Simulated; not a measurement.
Valence configurations of neutral darmstadtium (all share [Rn]). All-electron calculation, Dirac Kohn-Sham, PBE, spin-unpolarised, spherical densities, point nucleus; open shells fill j = l - 1/2 first. Program: a radial shooting solver on a logarithmic mesh with Libxc functionals. Energies are relative to 5f14 6d9 7s1; eigenvalues in eV.

5f14 6d9 7s1: E (eV) 0.000; e(5f5/2) -57.607; e(5f7/2) -52.258; e(6d3/2) -7.179; e(6d5/2) -4.788
5f14 6d10: E (eV) 3.465; e(5f5/2) -56.425; e(5f7/2) -51.077; e(6d3/2) -6.449; e(6d5/2) -4.144
5f14 6d9 7p1: E (eV) 5.930; e(5f5/2) -58.884; e(5f7/2) -53.535; e(6d3/2) -8.328; e(6d5/2) -5.883; e(7p1/2) -2.974
5f14 6d8 7s2: E (eV) -3.185; e(5f5/2) -58.936; e(5f7/2) -53.586; e(6d3/2) -8.010; e(6d5/2) -5.527
5f13 6d9 7s2: E (eV) 47.497; e(5f5/2) -65.165; e(5f7/2) -59.673; e(6d3/2) -9.096; e(6d5/2) -6.360
5f12 6d10 7s2: E (eV) 103.45; e(5f5/2) -71.432; e(5f7/2) -65.799; e(6d3/2) -10.179; e(6d5/2) -7.193
5f14 6d9.5 7s0.5: E (eV) 1.700; e(5f5/2) -56.997; e(5f7/2) -51.649; e(6d3/2) -6.801; e(6d5/2) -4.454
5f14 6d8.5 7s1 7p0.5: E (eV) 1.359; e(5f5/2) -58.916; e(5f7/2) -53.567; e(6d3/2) -8.178; e(6d5/2) -5.714; e(7p1/2) -2.762
5f13 6d9 7s1 7p1: E (eV) 53.829; e(5f5/2) -66.494; e(5f7/2) -61.002; e(6d3/2) -10.292; e(6d5/2) -7.505; e(7p1/2) -3.234
5f12 6d9 7s1 7p2: E (eV) 115.65; e(5f5/2) -75.722; e(5f7/2) -70.085; e(6d3/2) -13.593; e(6d5/2) -10.413; e(7p1/2) -4.164

A standard periodic table (an extrapolation for this element) lists [Rn] 5f14 6d9 7s1 as the ground configuration; this level of theory puts 5f14 6d8 7s2 lower, by 3.185 eV. The energies are those of spherical spin-averaged densities, not of single terms.

Timing: 10 timed runs behind this took 0.18 to 0.23 s of wall time each (median 0.2 s), on one thread (processor not recorded).
